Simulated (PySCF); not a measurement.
## Löwdin shares of the frontier orbitals

Species: C₂H₇F₃Ge₂.
Z-matrix (Å and degrees, PBE0-D3(BJ)/def2-SVP geometry), rows numbered from 1:
```
F 
C   1  1.3414
F   2  1.3410  1  106.84
F   2  1.3412  1  106.91  3  -113.82
C   2  1.5025  1  111.77  3   123.15
Ge  5  1.9770  2  112.65  1   -62.91
Ge  5  1.9777  2  112.58  1    64.25
H   5  1.1021  2  106.65  1  -179.30
H   6  1.5360  5  109.95  2    67.26
H   6  1.5379  5  106.81  2  -173.89
H   6  1.5358  5  110.13  2   -54.59
H   7  1.5360  5  109.88  2   -65.63
H   7  1.5358  5  110.30  2    56.22
H   7  1.5381  5  106.82  2   175.57
```

Computed, not measured: PySCF, TDDFT CAM-B3LYP/def2-SVPD, vertical, gas phase, core orbitals frozen in the response. The CAM-B3LYP/def2-SVPD calculation is non-relativistic and has no spin–orbit coupling, an omission that weighs most on germanium.

Frontier orbitals with the atoms that hold most of them (Löwdin shares over 4%, at most four atoms; ? is withheld):

```json
{"orbital": "LUMO+2", "ε (eV)": "1.11", "atoms": "Ge6 26%, Ge7 26%, C5 6%, H9 6%"}
{"orbital": "LUMO+1", "ε (eV)": "0.99", "atoms": "Ge7 21%, Ge6 21%, C5 11%, H13 8%"}
{"orbital": "LUMO", "ε (eV)": "0.68", "atoms": "?"}
{"orbital": "HOMO", "ε (eV)": "-10.30", "atoms": "?"}
{"orbital": "HOMO-1", "ε (eV)": "-10.90", "atoms": "C5 20%, Ge7 17%, Ge6 17%, H9 10%"}
{"orbital": "HOMO-2", "ε (eV)": "-11.12", "atoms": "Ge6 21%, Ge7 21%, H10 17%, H14 16%"}
{"orbital": "HOMO-3", "ε (eV)": "-11.29", "atoms": "Ge7 20%, Ge6 18%, H10 16%, H14 12%"}
```

(1) Which atoms hold the LUMO, and with what shares?

(2) Which atoms hold the HOMO, and with what shares?

(3) The HOMO–LUMO gap is 10.99 eV. Where does the response calculation put the lowest singlet, and from which orbitals?

Answers

(1) Ge7 (bonded to C and 3 H) 27%; Ge6 (bonded to C and 3 H) 26%; H10 (bonded to Ge) 6%; H14 (bonded to Ge) 6%. By element: germanium 53%, hydrogen 13% or more.

(2) C5 (bonded to C, 2 Ge and H) 31%; Ge6 (bonded to C and 3 H) 18%; Ge7 (bonded to C and 3 H) 18%; H11 (bonded to Ge) 11%. By element: germanium 36%, carbon 31% or more, hydrogen 11% or more.

(3) S1 is at 8.11 eV (f = 0.017), 2.88 eV below the gap, made of HOMO→LUMO (59%), HOMO→LUMO+1 (36%). Without the coupling terms of the response equations the lowest excitation would equal the gap.

Next come S2 at 8.41 eV (f 0.380), HOMO→LUMO+1 (48%), HOMO→LUMO (34%); S3 at 8.63 eV (f 0.0011), HOMO→LUMO+3 (89%); S4 at 8.67 eV (f 0.011), HOMO-1→LUMO (53%), HOMO-1→LUMO+1 (28%); S5 at 8.71 eV (f 0.026), HOMO→LUMO+2 (60%), HOMO-1→LUMO+1 (22%).

Löwdin shares depend on the basis, the more so with diffuse functions.

Cost: the TDDFT CAM-B3LYP/def2-SVPD run behind this (14 atoms in its input) took 11 min of wall time on one thread of Arm Neoverse N1, with a peak memory of 1.2 GiB. The host was shared with other jobs.
